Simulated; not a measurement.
Results of a calculation; reference values are marked as such.
Neutral oganesson, configuration [Rn] 5f14 6d10 7s2 7p6 (a chosen configuration; the ground configuration is not known).

Level of theory: Dirac Kohn-Sham, PBEsol, spin-unpolarised, spherical densities, finite nucleus; Fermi nuclear charge, rms radius 6.14 fm (estimated from 0.836 A^(1/3) + 0.57 fm) (a radial shooting solver on a logarithmic mesh with Libxc functionals).

Energy parts (hartree):
total: -54829.8932
kinetic: 83778.9702
electron-nucleus: -156931.0001
Hartree: 19095.0934
exchange-correlation: -772.9567

Orbitals (lengths in bohr, moments of r in powers of bohr):
orbital  occ.  eigenvalue (hartree)      <r^2>      <r^4>
1s1/2       2             -8139.414  0.0001159  4.399e-08
2s1/2       2             -1699.944   0.001626  5.041e-06
2p1/2       2             -1667.633   0.001008  2.488e-06
2p3/2       4             -1124.978   0.002154  9.225e-06
3s1/2       2             -461.6316    0.01092  0.0001851
3p1/2       2             -443.5564   0.009373  0.0001449
3p3/2       4             -311.1100    0.01536  0.0003708
3d3/2       4             -280.5235    0.01116  0.0002201
3d5/2       6             -259.5917    0.01265  0.0002754
4s1/2       2             -135.8590    0.04910   0.003457
4p1/2       2             -126.4773    0.04701   0.003248
4p3/2       4             -88.05983    0.07069   0.007209
4d3/2       4             -72.99283    0.06642   0.006685
4d5/2       6             -67.19483    0.07291   0.008005
4f5/2       6             -47.50921    0.06125   0.006265
4f7/2       8             -45.77382    0.06405   0.006808
5s1/2       2             -37.53399     0.1863    0.04805
5p1/2       2             -33.13506     0.1903    0.05086
5p3/2       4             -21.68256     0.2805     0.1101
5d3/2       4             -15.15601     0.3087     0.1380
5d5/2       6             -13.60689     0.3384     0.1657
5f5/2       6              -5.77144     0.4237     0.2852
5f7/2       8              -5.41139     0.4436     0.3130
6s1/2       2              -8.02056     0.7229     0.7218
6p1/2       2              -6.28819     0.7970     0.8911
6p3/2       4              -3.54990      1.243      2.190
6d3/2       4              -1.44043      1.802      4.960
6d5/2       6              -1.18433      2.047      6.479
7s1/2       2              -0.99297      3.657      19.53
7p1/2       2              -0.53932      4.937      37.65
7p3/2       4              -0.20318      10.07      167.2

The highest occupied level is 7p3/2 at -5.529 eV. Summed over all electrons, <r^2> = 98.49 bohr^2, which gives a Langevin (diamagnetic) susceptibility term of -78 x 10^-6 cm^3/mol. The electron density at the nucleus is 6.093e+07 e/bohr^3. The density falls to 0.001 e/bohr^3 at r = 4.85 bohr.

The calculation behind this took 0.48 s of wall time on one thread (processor not recorded).
